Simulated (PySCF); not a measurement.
BrGaH2O, SMILES [OH][GaH][Br]. Heavy atoms are numbered as in [GaH:1]([Br:3])[OH:4]. Hydrogens are named by the atom that carries them.

The structure is a stationary point at TPSSh-D3(BJ)/def2-SVP. The values are those of a single conformer.

All values below come from B3LYP/def2-TZVPD run with PySCF.

Mulliken values depend strongly on the basis, most of all with diffuse functions as here. ESP charges are fitted to the potential on shells at 1.4 to 2.0 van der Waals radii. Atomic charges (e), one atom of each kind:

```csv
atom,Mulliken,IAO,ESP fit,meta-Löwdin
Ga1 (GaH),0.61,0.78,(withheld),0.69
H on Ga1,-0.16,-0.14,(withheld),-0.07
Br3,-0.28,-0.24,-0.23,-0.25
O4 (OH),-0.45,-0.75,(withheld),-0.70
H on O4,0.28,0.36,0.37,0.34
```

Task: Some entries are withheld; supply them. (Estimate from the structure and the level; the computed values follow.)

Result: 
- Ga1 (GaH), ESP fit: 0.68
- H on Ga1, ESP fit: -0.15
- O4 (OH), ESP fit: -0.66
